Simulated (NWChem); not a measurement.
|  | SMILES | formula | geometry optimised at |
|---|---|---|---|
| A | [F][SnH]([OH])[OH] | SnH3O2F | PBE-D3(BJ)/def2-SVP |
| B | [NH2][SnH3] | SnNH5 | PBE0/def2-SVP |
| C | [TeH][SbH][TeH] | SbH3Te2 | PBE-D3(BJ)/def2-SVP |
| D | [F][SnH]([Cl])[Cl] | SnHCl2F | PBE0/def2-SVP |

Rank by dipole moment, lowest first, as NWChem gives it at PBE0/STO-3G, non-relativistic. Flexible species stand in one conformer each, which need not be the lowest.

A (0.75 D), B (1.41 D), C (1.96 D), D (3.07 D)
